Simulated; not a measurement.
Values are calculated unless marked as measured or tabulated.
At5+, configuration [Hg] (the NIST ground configuration). Code: a radial shooting solver on a logarithmic mesh with Libxc functionals. Model: Dirac Kohn-Sham, PBE, spin-unpolarised, spherical densities, finite nucleus; Fermi nuclear charge, rms radius 5.5391 fm.

Radial electron density D(r) = 4 pi r^2 rho(r):

```
   r/bohr * D(r) (the largest magnitude, 161, reaches the edge; | marks zero)
 0.001224 |      *
 0.001414 |       *
 0.001633 |         *
 0.001886 |           *
 0.002178 |             *
 0.002515 |                *
 0.002928 |                   *
 0.003382 |                       *
 0.003906 |                          *
 0.004511 |                             *
 0.005209 |                                 *
 0.006016 |                                    *
 0.006948 |                                       *
 0.008088 |                                         *
 0.009341 |                                          *
  0.01079 |                                          *
  0.01246 |                                         *
  0.01439 |                                        *
  0.01662 |                                      *
  0.01919 |                                     *
  0.02234 |                                      *
   0.0258 |                                        *
   0.0298 |                                           *
  0.03441 |                                                *
  0.03974 |                                                    *
   0.0459 |                                                      *
  0.05301 |                                                     *
  0.06171 |                                                 *
  0.07127 |                                             *
   0.0823 |                                           *
  0.09505 |                                            *
   0.1098 |                                                *
   0.1268 |                                                   *
   0.1464 |                                                  *
   0.1704 |                                          *
   0.1968 |                                  *
   0.2273 |                              *
   0.2625 |                               *
   0.3032 |                                  *
   0.3502 |                                   *
   0.4044 |                              *
   0.4708 |                      *
   0.5437 |               *
   0.6279 |           *
   0.7252 |         *
   0.8375 |        *
   0.9672 |       *
    1.117 |     *
      1.3 |   *
    1.502 |  *
    1.734 |*
    2.003 |*
    2.313 *
    2.672 *
    3.085 *
    3.592 *
    4.148 *
    4.791 *
```

D(r) has 4 maxima, at r = 0.0101, 0.0470, 0.131, 0.331 bohr, and minima at 0.0203, 0.0836, 0.237 bohr, inside which lie 2.05, 11.01, 30.12 electrons.

The calculation behind this took 0.17 s of wall time on one thread (processor not recorded).
